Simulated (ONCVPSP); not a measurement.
# Building the ONCV potential for Co (PBE, scalar-relativistic).

The input file (ONCVPSP 4.0.1):

```
# ATOM AND REFERENCE CONFIGURATION
# atsym  z   nc   nv     iexc    psfile
  Co 27.00    3    5        4      upf
#
#   n    l    f
    1    0    2.00
    2    0    2.00
    2    1    6.00
    3    0    2.00
    3    1    6.00
    3    2    7.00
    4    0    1.00
    4    1    1.00
#
# PSEUDOPOTENTIAL AND OPTIMIZATION
# lmax
    2
#
#   l,   rc,      ep,       ncon, nbas, qcut
    0    1.10    0.00    4    7   12.30
    1    1.20    0.00    5    8   12.40
    2    1.20    0.00    4    8   10.70
#
# LOCAL POTENTIAL
# lloc, lpopt,  rc(5),   dvloc0
    4    1    0.80    0.00
#
# VANDERBILT-KLEINMAN-BYLANDER PROJECTORs
# l, nproj, debl
    0    2    0.90
    1    2    3.20
    2    2    3.00
#
# MODEL CORE CHARGE
# icmod, fcfact, rcfact
    1    0.15    0.00
#
# LOG DERIVATIVE ANALYSIS
# epsh1, epsh2, depsh
   -5.00    5.00    0.04
#
# OUTPUT GRID
# rlmax, drl
    6.00    0.01
#
# TEST CONFIGURATIONS
# ncnf
    4
# nvcnf
#   n    l    f
    5
    3    0    2.00
    3    1    6.00
    3    2    7.00
    4    0    2.00
    4    1    0.00
#
    5
    3    0    2.00
    3    1    6.00
    3    2    7.00
    4    0    1.00
    4    1    0.00
#
    5
    3    0    2.00
    3    1    6.00
    3    2    7.00
    4    0    0.00
    4    1    0.00
#
    5
    3    0    2.00
    3    1    6.00
    3    2    8.00
    4    0    0.00
    4    1    0.00
#
```

Command:

```bash
oncvpsp.x < Co.dat > Co.out
```

Resulting log (shortened: citation, most of the input echo, consistency checks and plot data are left out):

```
ONCVPSP  (Optimized Norm-Conservinng Vanderbilt PSeudopotential)
scalar-relativistic version 4.0.1

#   n    l    f        energy (Ha)
    1    0    2.00    -2.7910994E+02
    2    0    2.00    -3.3102668E+01
    2    1    6.00    -2.8359949E+01
    3    0    2.00    -3.8316751E+00
    3    1    6.00    -2.4806674E+00
    3    2    7.00    -3.6797072E-01
    4    0    1.00    -2.4338002E-01
    4    1    1.00    -7.7880946E-02

Reference configufation results
  iterations    33
  all-electron total energy (Ha)   -1.39298606D+03

Begin loop to  construct optimized pseudo wave functions
and semi-local pseudopoentials for all angular momenta

Calculating optimized projector #   1

 for l=   0

    Fraction of norm inside rc  0.872072
    Optimizing pswf for qcut=  12.30 a_B^-1,  ecut=  75.66 Ha
    Residual kinetic energy error=  4.56D-07 Ha

    Energy error per electron        Cutoff
         Ha          eV             Ha
         0.01000     0.27211       39.27
         0.00100     0.02721       50.75
         0.00010     0.00272       59.30
         0.00001     0.00027       66.34

Calculating optimized projector #   2

 for l=   0

    Fraction of norm inside rc  0.031145
    Optimizing pswf for qcut=  12.30 a_B^-1,  ecut=  75.66 Ha
    Residual kinetic energy error=  1.50D-07 Ha

    Energy error per electron        Cutoff
         Ha          eV             Ha
         0.01000     0.27211       26.73
         0.00100     0.02721       42.11
         0.00010     0.00272       53.91
         0.00001     0.00027       62.94

Calculating optimized projector #   1

 for l=   1

    Fraction of norm inside rc  0.878452
    Optimizing pswf for qcut=  12.39 a_B^-1,  ecut=  76.76 Ha
    Residual kinetic energy error=  1.02D-06 Ha

    Energy error per electron        Cutoff
         Ha          eV             Ha
         0.01000     0.27211       28.38
         0.00100     0.02721       35.62
         0.00010     0.00272       42.29
         0.00001     0.00027       63.96

Calculating optimized projector #   2

 for l=   1

    Fraction of norm inside rc  0.015291
    Optimizing pswf for qcut=  12.39 a_B^-1,  ecut=  76.76 Ha
    Residual kinetic energy error=  8.81D-08 Ha

    Energy error per electron        Cutoff
         Ha          eV             Ha
         0.01000     0.27211       16.87
         0.00100     0.02721       25.94
         0.00010     0.00272       33.73
         0.00001     0.00027       40.20

   Wellstate for l =  2  n =  5
     eigenvalue =   2.6320
     asymptotic potential =   3.1320
     half-point radius =  2.9969

Calculating optimized projector #   1

 for l=   2

    Fraction of norm inside rc  0.691943
    Optimizing pswf for qcut=  10.69 a_B^-1,  ecut=  57.14 Ha
    Residual kinetic energy error=  4.96D-04 Ha

    Energy error per electron        Cutoff
         Ha          eV             Ha
         0.01000     0.27211       46.16
         0.00100     0.02721       54.36
         0.00010     0.00272      139.80
         0.00001     0.00027      176.00

Calculating optimized projector #   2

 for l=   2

    Fraction of norm inside rc  0.071918
    Optimizing pswf for qcut=  10.69 a_B^-1,  ecut=  57.14 Ha
    Residual kinetic energy error=  9.25D-04 Ha

    Energy error per electron        Cutoff
         Ha          eV             Ha
         0.01000     0.27211       46.53
         0.00100     0.02721       56.92
         0.00010     0.00272      124.52
         0.00001     0.00027      202.62

Construct Vanderbilt / Kleinmman-Bylander projectors

B matrix Hermiticity error, ll=   0
   1   2    3.8496E-04

  Orthonormal projector coefficients  1.9479E+01  2.4380E+00

B matrix Hermiticity error, ll=   1
   1   2    1.5170E-04

  Orthonormal projector coefficients  4.9959E+00  8.0941E-01

B matrix Hermiticity error, ll=   2
   1   2   -3.0052E-04

  Orthonormal projector coefficients -8.6890E+00 -3.2200E+00

Model core correction analysis
  based on d2Exc/dn_idn_j

d2excae - all-electron derivatives

   -4.264171D-02   -3.906752D-02   -2.722632D-02   -1.409633D-03
   -6.941719D-04
   -3.919251D-02   -3.697407D-02   -2.603014D-02   -1.229510D-03
   -6.349136D-04
   -2.768640D-02   -2.641413D-02   -2.111975D-02   -8.232148D-04
   -4.210247D-04
   -1.647994D-03   -1.499604D-03   -1.085165D-03   -8.615951D-05
   -3.535598D-05
   -7.387675D-04   -6.866256D-04   -4.743903D-04   -3.762208D-05
   -1.741778D-05

d2excps - pseudofunction derivatives with no core correction

   -4.343352D-02   -4.050019D-02   -2.974420D-02   -1.581696D-03
   -7.814080D-04
   -4.062504D-02   -3.815954D-02   -2.845088D-02   -1.401738D-03
   -7.001746D-04
   -3.020406D-02   -2.883472D-02   -2.264622D-02   -8.722726D-04
   -4.588247D-04
   -1.819973D-03   -1.671809D-03   -1.134224D-03   -9.979741D-05
   -4.201437D-05
   -8.259945D-04   -7.518815D-04   -5.121892D-04   -4.428050D-05
   -1.990647D-05

rms 2nd derivative error    1.149169E-03

Polynomial model core charge

d2excps - pseudofunction derivatives with core correction

   -3.996975D-02   -3.777943D-02   -2.915182D-02   -1.316113D-03
   -6.815976D-04
   -3.790425D-02   -3.599621D-02   -2.792057D-02   -1.192794D-03
   -6.210601D-04
   -2.961154D-02   -2.830433D-02   -2.256551D-02   -8.178905D-04
   -4.367421D-04
   -1.554393D-03   -1.462821D-03   -1.079814D-03   -8.027225D-05
   -3.463994D-05
   -7.261722D-04   -6.727556D-04   -4.901009D-04   -3.690583D-05
   -1.711117D-05

rms 2nd derivative error    1.059932E-03

Pseudoatom total energy -143.991899

Diagnostic tests using Vanderbilt-Kleinman-Bylander pseudopotentials
  1 or more projectors used as specified by nproj input data

   l    rcore       rmatch      e in        delta e   norm test  slope test

   0   1.1033030   1.1368017  -3.8316751  -0.0000028   1.0001945   1.0002009
   0   1.1033030   1.1368017  -0.2433800   0.0000092   1.0000824   1.0000687

   1   1.2068812   1.2435247  -2.4806674   0.0000038   1.0001648   1.0001832
   1   1.2068812   1.2435247  -0.0778809   0.0000043   1.0000979   1.0000745

   2   1.2068812   1.2435247  -0.3679707  -0.0000053   1.0001080   1.0001153
   2   1.2068812   1.2435247   2.6320293   0.0000541   1.0002921   1.0002921

 Testing for bound ghosts
   n   l    E NL Schr. Eq   E Basis Diag.   E Cutoff

   1   0       -3.831678       -3.831652    155.45
   2   0       -0.243371        0.055784    155.45

   2   1       -2.480664       -2.480612    208.38
   3   1       -0.077877        0.281238    208.38

   3   2       -0.367976       -0.360320    236.44

 Testing for highly-localized positive-energy ghosts
       l    <radius>/rc     E Basis Diag.   E Cutoff

Test configuration 0

   n   l     f        eae           eps        diff
   1   0  2.0000 -279.10994443
   2   0  2.0000  -33.10266770
   2   1  6.0000  -28.35994905
   3   0  2.0000   -3.83167506   -3.83167785   -2.79D-06
   3   1  6.0000   -2.48066736   -2.48066354    3.83D-06
   3   2  7.0000   -0.36797072   -0.36797602   -5.31D-06
   4   0  1.0000   -0.24338002   -0.24337078    9.24D-06
   4   1  1.0000   -0.07788095   -0.07787660    4.35D-06

    Total energies and differences
      AE_ref= -1.39298606D+03  AE_tst= -1.39298606D+03  dif=  0.00D+00
      PS_ref= -1.43991899D+02  PS_tst= -1.43991899D+02  dif=  3.98D-13
      PSP excitation error= -3.98D-13

Test configuration 1

   n   l     f        eae           eps        diff
   1   0  2.0000 -279.04129361
   2   0  2.0000  -33.03777093
   2   1  6.0000  -28.29482653
   3   0  2.0000   -3.76330270   -3.76330996   -7.27D-06
   3   1  6.0000   -2.41210144   -2.41214598   -4.45D-05
   3   2  7.0000   -0.30149814   -0.30137728    1.21D-04
   4   0  2.0000   -0.20102196   -0.20103928   -1.73D-05

    Total energies and differences
      AE_ref= -1.39298606D+03  AE_tst= -1.39314596D+03  dif= -1.60D-01
      PS_ref= -1.43991899D+02  PS_tst= -1.44151815D+02  dif= -1.60D-01
      PSP excitation error=  2.13D-05

Test configuration 2

   n   l     f        eae           eps        diff
   1   0  2.0000 -279.36759378
   2   0  2.0000  -33.35691557
   2   1  6.0000  -28.61456758
   3   0  2.0000   -4.08745788   -4.08745071    7.17D-06
   3   1  6.0000   -2.73676600   -2.73671381    5.22D-05
   3   2  7.0000   -0.62324404   -0.62332333   -7.93D-05
   4   0  1.0000   -0.46903058   -0.46899115    3.94D-05

    Total energies and differences
      AE_ref= -1.39298606D+03  AE_tst= -1.39281409D+03  dif=  1.72D-01
      PS_ref= -1.43991899D+02  PS_tst= -1.43819919D+02  dif=  1.72D-01
      PSP excitation error= -6.94D-06

Test configuration 3

   n   l     f        eae           eps        diff
   1   0  2.0000 -279.74961545
   2   0  2.0000  -33.72818336
   2   1  6.0000  -28.98672406
   3   0  2.0000   -4.46431717   -4.46439337   -7.62D-05
   3   1  6.0000   -3.11384592   -3.11374148    1.04D-04
   3   2  7.0000   -0.99457889   -0.99498064   -4.02D-04

    Total energies and differences
      AE_ref= -1.39298606D+03  AE_tst= -1.39219723D+03  dif=  7.89D-01
      PS_ref= -1.43991899D+02  PS_tst= -1.43203097D+02  dif=  7.89D-01
      PSP excitation error=  2.77D-05

Test configuration 4

   n   l     f        eae           eps        diff
   1   0  2.0000 -279.16339269
   2   0  2.0000  -33.12866198
   2   1  6.0000  -28.38863049
   3   0  2.0000   -3.88133864   -3.88068066    6.58D-04
   3   1  6.0000   -2.53639014   -2.53541454    9.76D-04
   3   2  8.0000   -0.44989369   -0.45006923   -1.76D-04

    Total energies and differences
      AE_ref= -1.39298606D+03  AE_tst= -1.39290814D+03  dif=  7.79D-02
      PS_ref= -1.43991899D+02  PS_tst= -1.43914399D+02  dif=  7.75D-02
      PSP excitation error=  4.22D-04
```

The run took about 5.3 s on one core of a shared server CPU.
